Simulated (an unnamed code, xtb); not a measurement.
One start relaxed at several levels (xtb for GFN2-xTB, else the unnamed code in def2-SVP; the unnamed code runs restricted): O4Si4, start arrangement: crown, atoms in the order Si-O-Si-O-Si-O-Si-O.

```xyz
8

Si     0.0236     1.7562    -1.0697
O     -1.5567     1.0173    -0.8781
Si    -1.7818     0.6220     0.8169
O     -1.4064    -1.0772     1.0444
Si     0.2361    -1.2058     1.6490
O      1.2970    -1.5677     0.2988
Si     2.0414    -0.0716    -0.2376
O      1.1468     0.5268    -1.6237
```
Charge 0, spin multiplicity 1.

Saddle points are followed down their imaginary modes. Bonds are judged by distance (1.2 times the sum of covalent radii, 1.32 for bridging hydrogen, 1.5 where pieces are held stiffly; atoms across a flat four-ring of two O, N, S or halogen bridges, and doubly bridged s-block atoms, are not joined).

```json
[
 {"level": "GFN2-xTB", "first stationary point": "first-order saddle, 60i cm⁻¹", "lowering from it (kcal/mol)": "5.8", "final structure": "network as at the start; three-dimensional, 8 bonds (4 O with 2 neighbours, 4 Si with 2 neighbours)", "point group": "D2d", "O–Si bonds (Å)": "1.635", "lowest mode (cm⁻¹)": "65", "rough cost (core-s, shared machine)": "-"},
 {"level": "PBE", "first stationary point": "first-order saddle, 53i cm⁻¹", "lowering from it (kcal/mol)": "2.8", "final structure": "network as at the start; three-dimensional, 8 bonds (4 O with 2 neighbours, 4 Si with 2 neighbours)", "point group": "D2d", "O–Si bonds (Å)": "1.699", "lowest mode (cm⁻¹)": "38", "rough cost (core-s, shared machine)": "200"},
 {"level": "PBE0", "first stationary point": "(withheld)", "lowering from it (kcal/mol)": "(withheld)", "final structure": "network as at the start; three-dimensional, 8 bonds (4 O with 2 neighbours, 4 Si with 2 neighbours)", "point group": "D2d", "O–Si bonds (Å)": "(withheld)", "lowest mode (cm⁻¹)": "34", "rough cost (core-s, shared machine)": "300"}
]
```

Question: Estimate the withheld PBE0 entries.

Answer: 
- PBE0, first stationary point: first-order saddle, 51i cm⁻¹
- PBE0, lowering from it (kcal/mol): 2.2
- PBE0, O–Si bonds (Å): 1.679

The multiplicity was held at 1; other spin states were not compared, and one may lie lower.
